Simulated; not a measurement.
The same group exchange along the group O, S, Te.

Gas-phase electronic energies from the program, PBE0-D4/def2-TZVP geometries. CCSD(T)/CBS adds triple-zeta CCSD(T) − MP2 to the extrapolated MP2 energy (def2 sets, frozen cores). DFT in def2-TZVPP. B3LYP here is the variant with VWN-RPA as its local correlation; programs differ in this. Elements past krypton have def2 core potentials. For Ge, In, Te outer-core shells are correlated without core-valence functions, which leaves a few kJ/mol of doubt a bond. Scalar relativity is left out up to krypton. One conformer a species, not always the lowest.

```csv
reaction,B3LYP-D4 (kcal/mol),LDA (SPW92) (kcal/mol),ωB97M-V (kcal/mol),PBE-D4 (kcal/mol),CCSD(T)/CBS(def2) (kcal/mol)
`[CH3][In]([NH2])[OH]` + `C[CH2][GeH3]` → `[CH3][In]([NH2])[GeH3]` + ethanol,8.0,5.1,8.7,7.4,11.3
`[CH3][In]([NH2])[SH]` + `C[CH2][GeH3]` → `[CH3][In]([NH2])[GeH3]` + `CCS`,15.1,13.2,15.8,14.1,16.7
`[CH3][In]([NH2])[TeH]` + `C[CH2][GeH3]` → `[CH3][In]([NH2])[GeH3]` + `CC[TeH]`,21.0,20.3,21.8,20.1,22.4
```

Largest T1 diagnostic: 0.015, for `[CH3][In]([NH2])[OH]`.

Wall times of runs on species here: PBE0-D4/def2-TZVP vibrational analysis (8 runs), 50 s to 2.3 min each. They ran on 2 to 4 threads of various AMD EPYC, Arm Neoverse and Intel Xeon processors (where recorded), plus one NVIDIA H100 GPU for 2 of the runs. Some shared hosts and GPUs; development build.
